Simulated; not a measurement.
C7H14O can be A, `CCCC(=O)CCC`, or B, `C[C@H]1CC[C@@H](O)CC1`.

Isolated molecules relaxed with PBE0-D4/def2-TZVP; ΔE leaves out vibrations. CCSD(T)/CBS adds triple-zeta CCSD(T) − MP2 to the extrapolated MP2 energy (def2 sets, frozen cores). Functionals use def2-TZVPP. B3LYP here is the variant with VWN-RPA as its local correlation; programs differ in this. One conformer a species, not always the lowest.

Question: Which isomer does CCSD(T)/CBS put lower? Give the gap. (Best estimate.)

Answer: the program gave: B, by 27.1 kJ/mol.

Question: Give E(B) − E(A) in kJ/mol with PBE-D4, CCSD/def2-TZVPP, ωB97M-V, LDA (SPW92), B3LYP, BLYP-D4, HF/def2-TZVPP. (Best estimate.)

Answer: the program gave: PBE-D4 -14.5, CCSD/def2-TZVPP -23.5, ωB97M-V -22.9, LDA (SPW92) -54.3, B3LYP 7.6, BLYP-D4 7.2, HF/def2-TZVPP 9.9. The order is the other way round with B3LYP, BLYP-D4, HF/def2-TZVPP.

Largest T1 diagnostic: 0.012.

Leaving LDA and LC-ωPBE aside and taking each functional with its dispersion term where it has one, the values, not all of them listed here, spread over 42.4 kJ/mol, from PBE-QIDH to BLYP-D4. LDA lies −47.7 kJ/mol from PBE without D4. In def2-TZVPP, CCSD(T) changes the Hartree–Fock value by −33.8 kJ/mol (the triples alone add −0.3 kJ/mol) and MP2 changes it by −42.0 kJ/mol.

Wall times of runs on species here (22 atoms): BLYP-D4/def2-TZVPP single point (2 runs), 2.5 to 3.4 s each; PBE-D4/def2-TZVPP single point (2 runs), 3 to 3.7 s each; B97M-V/def2-TZVPP single point (2 runs), 4.1 to 6.5 s each; CCSD(T)/def2-TZVPP single point (2 runs), 25 to 32 s each. They ran on one NVIDIA H100 GPU, with 2 threads of AMD EPYC 7R13. The hosts and some GPUs were shared, and the program was a development build.
